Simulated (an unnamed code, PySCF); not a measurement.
Ga(H)2(Me)(OH2) (CH7GaO), SMILES O.[CH3][GaH2] (of its parts, which are bonded in the computed structure), neutral, multiplicity 1.

The structure is a stationary point at ωB97X-D3(BJ)/def2-SVP.

Vertical ionisation energy (IE) and electron affinity (EA) in eV. Rows of orbital energies are one-electron estimates. Where ΔSCF, EOM or ADC give a negative EA the extra electron is unbound and the value depends on the basis.

| level | IE | EA |
|---|---|---|
| −ε(HOMO), −ε(LUMO), HF/def2-TZVPD (PySCF) | 10.27 | -1.07 |
| −ε(HOMO), −ε(LUMO), PBE/def2-TZVPD (PySCF) | 6.13 | 1.62 |
| ΔSCF, CAM-B3LYP/def2-SVPD (unnamed code), final states of multiplicity 2 and 2 | 9.67 | -0.68 |
| ΔSCF, PBE/def2-SVPD (unnamed code), final states of multiplicity 2 and 2 | 9.31 | -0.50 |

What vertical singlet–triplet gap does ΔSCF give with CAM-B3LYP/def2-SVPD (unnamed code) and with PBE/def2-SVPD (unnamed code)? (Estimate from the structure and the level; the computed values follow.)

5.93 and 5.23 eV (triplet above singlet where positive).
